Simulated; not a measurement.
Pulling on the Sn1–H2 bond in FHSn (SMILES [F][SnH]) (multiplicity 1 held, fragments rigid). Energies count from the point at 1.793 Å.
Geometry at that point (charge 0, multiplicity 1):
```tsv
atom	x (Å)	y (Å)	z (Å)
Sn	-0.0910	-0.1737	0.2189
H	-1.0351	-1.0891	-1.0004
F	0.6204	1.0860	-1.1050
```

R- and RO- levels are restricted; in cc, def2 and unpolarised 6-31G sets they are followed outwards from rest. Unrestricted levels (U-) break spin symmetry where that is lower. Active spaces are followed from a long bond inwards. Curves can end on different states.

Frozen-core correlation. Filled d and f shells under p-block atoms count as core.

The values were computed with an electronic-structure code (Gaussian orbitals). Values without a source in brackets are computed. In def2 rows elements past Kr take small-core potentials, without spin–orbit coupling.

```tsv
level	energy at R = 5.739 Å (kJ/mol)
R-HF/def2-SVP	580.6
U-SCS-MP2/def2-SVP	253.7
R-CCSD/def2-SVP	288.3
U-CCSD/def2-SVP	257.8
R-CCSD(T)/def2-SVP	215.1
R-CCSDT(Q)/def2-SVP	258.0
SC-NEVPT2 on CASSCF(2,2)/def2-SVP	?
FIC-MRCISD on CASSCF(2,2)/def2-SVP	257.6
FIC-MRCISD+Q on CASSCF(2,2)/def2-SVP	258.9
```

At this stretched bond R-CCSD ends too high and R-CCSD(T) too low beside the U-CCSD and MRCISD rows: both are failures of the method on a closed-shell reference, not the bond's true energy.

Q: What belongs in the gaps?

A: 
- SC-NEVPT2 on CASSCF(2,2)/def2-SVP, energy at R = 5.739 Å (kJ/mol): 246.5

Doubts at one or more of the structures used: a restricted determinant that unrestricted orbitals would lower (R-HF/def2-SVP, R-CCSD/def2-SVP, R-CCSD(T)/def2-SVP, R-CCSDT(Q)/def2-SVP); a spin-contaminated determinant (U-SCS-MP2/def2-SVP, U-CCSD/def2-SVP); other coupled-cluster roots lie near (R-CCSD/def2-SVP, R-CCSD(T)/def2-SVP, R-CCSDT(Q)/def2-SVP); T1 above 0.05 (R-CCSD/def2-SVP, R-CCSD(T)/def2-SVP, R-CCSDT(Q)/def2-SVP).

The program is a code for electronic structure.
